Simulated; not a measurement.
Intended: ammonia (H3N), singlet, at a GFN2-xTB geometry, PBE/6-31G.

The program was given this input:
Input:
```yaml
crystal:
  periodic: [false, false, false]
  atoms:
    - {symbol: N, position_ang: [-0.00088861, 0.00220129, 0.11002386]}
    - {symbol: H, position_ang: [0.01587655, 0.93846578, -0.27548989]}
    - {symbol: H, position_ang: [0.81249024, -0.48875726, -0.24050098]}
    - {symbol: H, position_ang: [-0.82214652, -0.46511757, -0.25417613]}
basis:
  gaussian:
    orbitals: 6-31G
hamiltonian:
  xc: pbe
total_charge: 0.5
```

Output, abridged:

```
Error: invalid value for `total_charge`: a molecule in open space takes a whole number
```

Find the mistake and give the fix.

The charge isn't a whole number. The program stops before any SCF cycle: `Error: invalid value for 'total_charge': a molecule in open space takes a whole number`. Mend: a whole number.
```diff
   xc: pbe
-total_charge: 0.5
```
The mended run converges to -56.45201 Eh.
